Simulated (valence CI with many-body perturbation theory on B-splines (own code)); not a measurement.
Values are calculated unless marked as measured or tabulated.
Level structure of Og111+

Level of theory: relativistic CI+MBPT: five valence electrons over a frozen Dirac-Fock core [He], radial functions for each j: 11 s, 11 p, 10 d, 8 f, 5 g, 2 h, with the one-electron correlation potential Σ1, the two-electron term Σ2, the three-electron term Σ3, Breit, model QED; selected CI, second order for the rest, scaled by the run's own slope (own B-spline code, finite nucleus).

The last digits are not significant, and no measured levels were compared; by estimate large intervals hold to a few tenths of a per cent, small ones and those within an open d or f shell to about a per cent. Among the levels kept, up to 5000 cm⁻¹ of a level comes from second order outside the variational space, and about a tenth of that is noise between levels of different J, which matters for small intervals. The start configuration was taken from a lighter ion of the sequence.

Levels 91 to 103 of 103, with energies above the lowest level, (2s^2 2p1/2^2 2p3/2) J=3/2. "Leading %" is the weight of the configuration and term that name the level; weights of strongly mixed levels are sums over their largest components and can fall short. In the jj column 3d3/2^4 stands for four electrons in 3d with j = 3/2.

```
No.  Configuration  Term    J  E (eV)  Leading %     Second component                      Leading jj      g
 91     2s2.2p2.3d    2G  9/2   41295         66   34 % 2s2.2p2.3d 4F  2s^2 2p1/2 2p3/2 3d5/2 (100 %)  1.114
 92     2s2.2p2.3d    2P  3/2   41316         50   22 % 2s2.2p2.3d 4P  2s^2 2p1/2 2p3/2 3d5/2 (100 %)  1.305
 93     2s2.2p2.3d    2F  5/2   41316         39   38 % 2s2.2p2.3d 2D  2s^2 2p1/2 2p3/2 3d5/2 (100 %)  1.039
 94     2s2.2p2.3d    4P  5/2   41337         46   30 % 2s2.2p2.3d 2D  2s^2 2p1/2 2p3/2 3d5/2 (100 %)  1.276
 95     2s2.2p2.3d    2F  7/2   41339         72   18 % 2s2.2p2.3d 4F  2s^2 2p1/2 2p3/2 3d5/2 (100 %)  1.083
 96     2s2.2p2.3d    2D  3/2   41368         59   22 % 2s2.2p2.3d 2P  2s^2 2p1/2 2p3/2 3d5/2 (100 %)  0.903
 97     2s2.2p2.3d    2P  1/2   41371         54   40 % 2s2.2p2.3d 2S  2s^2 2p1/2 2p3/2 3d5/2 (100 %)  1.301
 98     2s2.2p2.7s    4P  1/2   41483         45   33 % 2s2.2p2.7s 2S         2s^2 2p1/2^2 7s (100 %)  1.992
 99     2s2.2p2.7p   2P°  1/2   41493         48  37 % 2s2.2p2.7p 4D°      2s^2 2p1/2^2 7p1/2 (100 %)  0.655
100      2s.2p3.3d   4F°  9/2   41723         53   23 % 2s.2p3.3d 6D°  2s 2p1/2^2 2p3/2 3d5/2 (100 %)  1.265
101      2s.2p3.3d   2D°  5/2   41766         29   16 % 2s.2p3.3d 4P°  2s 2p1/2^2 2p3/2 3d5/2 (100 %)  1.263
102      2s.2p3.3d   4D°  7/2   41769         42   26 % 2s.2p3.3d 2F°  2s 2p1/2^2 2p3/2 3d5/2 (100 %)  1.250
103      2s.2p3.3d   2D°  3/2   41789         31   19 % 2s.2p3.3d 4D°  2s 2p1/2^2 2p3/2 3d5/2 (100 %)  1.157
```

Timing: the run behind this took 81 s of wall time on one thread of Arm Neoverse V1. The host was shared with other jobs.
